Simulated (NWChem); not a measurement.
System: C$_{2}$H$_{9}$BO; SMILES of its parts CB.CO

Input file for NWChem:

```
start job
memory heap 200 mb stack 900 mb global 1100 mb
geometry units angstroms noautosym nocenter noautoz
  B      0.742146    -0.789167    -0.319042
  H      0.883017    -0.534064    -1.507174
  H      1.778612    -1.114214     0.244636
  C     -0.544710    -1.664775     0.065645
  H     -0.722954    -1.751259     1.153736
  H     -0.367319    -2.694531    -0.289806
  H     -1.488850    -1.340608    -0.406195
  C     -0.537178     1.546277    -0.175921
  O      0.531270     0.747442     0.320488
  H     -1.514640     1.093035     0.045411
  H     -0.401135     1.599357    -1.262246
  H     -0.471293     2.554698     0.256427
  H      0.479070     0.661815     1.281443
end
basis spherical
  * library def2-tzvp
end
dft
  xc pbe0
  iterations 150
  semidirect filesize 400000000
end
property
  response 1 0.0
end
task dft property
```

Output (shortened):

```
             Northwest Computational Chemistry Package (NWChem) 7.3.0
             --------------------------------------------------------

                             Geometry "geometry" -> ""
                             -------------------------

 Output coordinates in angstroms (scale by  1.889725989 to convert to a.u.)

  No.       Tag          Charge          X              Y              Z
 ---- ---------------- ---------- -------------- -------------- --------------
    1 B                    5.0000     0.74214600    -0.78916700    -0.31904200
    2 H                    1.0000     0.88301700    -0.53406400    -1.50717400
    3 H                    1.0000     1.77861200    -1.11421400     0.24463600
    4 C                    6.0000    -0.54471000    -1.66477500     0.06564500
    5 H                    1.0000    -0.72295400    -1.75125900     1.15373600
    6 H                    1.0000    -0.36731900    -2.69453100    -0.28980600
    7 H                    1.0000    -1.48885000    -1.34060800    -0.40619500
    8 C                    6.0000    -0.53717800     1.54627700    -0.17592100
    9 O                    8.0000     0.53127000     0.74744200     0.32048800
   10 H                    1.0000    -1.51464000     1.09303500     0.04541100
   11 H                    1.0000    -0.40113500     1.59935700    -1.26224600
   12 H                    1.0000    -0.47129300     2.55469800     0.25642700
   13 H                    1.0000     0.47907000     0.66181500     1.28144300

 Effective nuclear repulsion energy (a.u.)     128.6856480957

                              NWChem Property Module
                              ----------------------

                                 NWChem DFT Module
                                 -----------------

 Summary of "ao basis" -> "ao basis" (spherical)
 ------------------------------------------------------------------------------
       Tag                 Description            Shells   Functions and Types
 ---------------- ------------------------------  ------  ---------------------
 B                         def2-tzvp                11       31   5s3p2d1f
 H                         def2-tzvp                 4        6   3s1p
 C                         def2-tzvp                11       31   5s3p2d1f
 O                         def2-tzvp                11       31   5s3p2d1f

            General Information
            -------------------
          SCF calculation type: DFT
          Wavefunction type:  closed shell.
          No. of atoms     :    13
          No. of electrons :    34
           Alpha electrons :    17
            Beta electrons :    17
          Charge           :     0
          Spin multiplicity:     1
          Use of symmetry is: off; symmetry adaption is: off
          Maximum number of iterations: 150
          AO basis - number of functions:   178
                     number of shells:    80
          Convergence on energy requested:  1.00D-06
          Convergence on density requested:  1.00D-05
          Convergence on gradient requested:  5.00D-04

              XC Information
              --------------
                         PBE0 Method XC Functional
                     Hartree-Fock (Exact) Exchange  0.250
          PerdewBurkeErnzerhof Exchange Functional  0.750
            Perdew 1991 LDA Correlation Functional  1.000 local
           PerdewBurkeErnz. Correlation Functional  1.000 non-local

             Grid Information
             ----------------
          Grid used for XC integration:  medium
          Radial quadrature: Mura-Knowles
          Angular quadrature: Lebedev.
          Tag              B.-S. Rad. Rad. Pts. Rad. Cut. Ang. Pts.
          ---              ---------- --------- --------- ---------
          B                   0.85       49          11.0       434
          H                   0.35       45          13.0       434
          C                   0.70       49          12.0       434
          O                   0.60       49          10.0       434
          Grid pruning is: on
          Number of quadrature shells:   601
          Spatial weights used:  Erf1

      Superposition of Atomic Density Guess
      -------------------------------------

 Sum of atomic energies:        -179.15995931

      Non-variational initial energy
      ------------------------------

 Total energy =    -181.450402
 1-e energy   =    -495.372017
 2-e energy   =     185.235967
 HOMO         =      -0.363246
 LUMO         =       0.044943

------------------------------------------------------------
EAF file 0: "./job.aoints.0" size=640679936 bytes
------------------------------------------------------------
               write      read    awrite     aread      wait
               -----      ----    ------     -----      ----
     calls:     1222         0         0         0         0
   data(b): 6.41e+08  0.00e+00  0.00e+00  0.00e+00
   time(s): 0.00e+00  0.00e+00  0.00e+00  0.00e+00  0.00e+00
rate(mb/s): 0.00e+00  0.00e+00
------------------------------------------------------------

[...]

 DFT Linear Response polarizability / au
 Frequency  =       0.0000000 / au
              X              Y              Z
 -----------------------------------------------
 X      47.8144642     -1.2826369     -0.3933168
 Y      -1.2826905     52.6130880     -0.6651573
 Z      -0.3933070     -0.6652023     46.1822564
 -----------------------------------------------
 Eigenvalues =      47.6825296     52.9792125     45.9480665
 Isotropic   =      48.8699362
 Anisotropic =       6.3442977
 -----------------------------------------------

 Magnetic Dipole Response Matrix (nonzero elements):

 Exiting AOResponse driver routine
```

Level: PBE0/def2-TZVP. Coordinates come from a PBE0/def2-SVP optimisation.
